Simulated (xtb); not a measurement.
Si(H)(OMe)(OEt)(NMe2) (C5H15NO2Si), SMILES CCO[SiH](OC)N(C)C. All values are semi-empirical tight-binding results from xtb (GFN2-xTB unless named), good for trends rather than for accurate numbers. Geometry: GFN2-xTB. The values are those of a single conformer.

Optimised geometry:

Bonds (Å): Si1–O2 1.621, Si1–O4 1.624, Si1–N7 1.714, Si1–H10 1.465, O2–C3 1.400, C3–H11 1.091, C3–H12 1.093, C3–H13 1.091, O4–C5 1.402, C5–C6 1.522, C5–H14 1.095, C5–H15 1.097, C6–H16 1.087, C6–H17 1.087, C6–H18 1.087, N7–C8 1.440, N7–C9 1.442, C8–H19 1.086, C8–H20 1.096, C8–H21 1.095, C9–H22 1.096, C9–H23 1.096, C9–H24 1.086. Bond angles (°): O2–Si1–O4 105.2, O2–Si1–N7 110.7, O2–Si1–H10 111.9, O4–Si1–N7 111.6, O4–Si1–H10 111.2, N7–Si1–H10 106.4, Si1–O2–C3 128.2, O2–C3–H11 110.8, O2–C3–H12 110.3, O2–C3–H13 107.9, H11–C3–H12 108.9, H11–C3–H13 109.7, H12–C3–H13 109.4, Si1–O4–C5 128.3, O4–C5–C6 109.5, O4–C5–H14 110.0, O4–C5–H15 108.8, C6–C5–H14 110.4, C6–C5–H15 110.1, H14–C5–H15 107.9, C5–C6–H16 110.1, C5–C6–H17 109.9, C5–C6–H18 110.0, H16–C6–H17 108.5, H16–C6–H18 109.1, H17–C6–H18 109.2, Si1–N7–C8 121.7, Si1–N7–C9 123.0, C8–N7–C9 112.3, N7–C8–H19 109.5, N7–C8–H20 111.6, N7–C8–H21 109.9, H19–C8–H20 108.5, H19–C8–H21 109.0, H20–C8–H21 108.3, N7–C9–H22 111.5, N7–C9–H23 109.9, N7–C9–H24 109.8, H22–C9–H23 108.1, H22–C9–H24 108.4, H23–C9–H24 109.0.
Charge 0, spin multiplicity 1.

orbital gap: 6.10 eV
dipole moment: 1.04 D
zero-point energy: 125.7 kcal/mol
G − E(el) at 298.15 K (modified RRHO): 100.3 kcal/mol
static polarisability (D4 model): 109.8 bohr³
solvation energy, GFN2-xTB/ALPB(water): -2.2 kcal/mol
solvation energy, GFN2-xTB/ALPB(benzene): -8.0 kcal/mol

Computed atomic charges and the Wiberg bond orders between heavy atoms:
charges (e) Si1 0.60, O2 -0.35, C3 0.04, O4 -0.37, C5 0.09, C6 -0.11, N7 -0.26, C8 -0.03, C9 -0.03, H10 -0.08, H11 0.04, H12 0.03, H13 0.05, H14 0.02, H15 0.03, H16 0.05, H17 0.05, H18 0.04, H19 0.03, H20 0.03, H21 0.03, H22 0.03, H23 0.02, H24 0.04. Bond orders Si1–O2 1.14, O2–C3 0.99, Si1–O4 1.12, O4–C5 0.98, C5–C6 1.01, Si1–N7 1.06, N7–C8 1.04, N7–C9 1.03.
